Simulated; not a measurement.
Species: the nobelium ion No89+. Configuration: [Ne] 3s1.5 3p1 3d0.5 (fractional occupations, a model configuration). Calculated with a radial shooting solver on a logarithmic mesh with Libxc functionals: scalar-relativistic Kohn-Sham, PBE, spin-polarised, spherical densities, finite nucleus; open shells are filled with parallel spins first (spin-orbit coupling, left out, can overturn this in heavy ions); Fermi nuclear charge, rms radius 5.9 fm (estimated from 0.836 A^(1/3) + 0.57 fm). Some entries of the table are withheld. Estimate them.

| orbital | occ. | eigenvalue (hartree) | <r> (bohr) |
|---|---|---|---|
| 1s up | 1 | -5856.850 | 0.01161 |
| 1s down | 1 | -5856.483 | 0.01161 |
| 2s up | 1 | -1404.544 | 0.04823 |
| 2s down | 1 | -1404.070 | 0.04822 |
| 2p up | 3 | -1186.251 | 0.04625 |
| 2p down | 3 | -1185.734 | 0.04624 |
| 3s up | 1 | -567.4324 | 0.1183 |
| 3s down | 0.5 | -565.7169 | 0.1183 |
| 3p up | 1 | -504.9349 | 0.1219 |
| 3p down | 0 | -503.2653 | 0.1220 |
| 3d up | 0.5 | -468.9664 | (1) |
| 3d down | 0 | -467.4612 | (2) |

Answer. 
(1) 3d up <r> (bohr): 0.1093
(2) 3d down <r> (bohr): 0.1092

The calculation behind this took 0.11 s on one thread (processor not recorded).
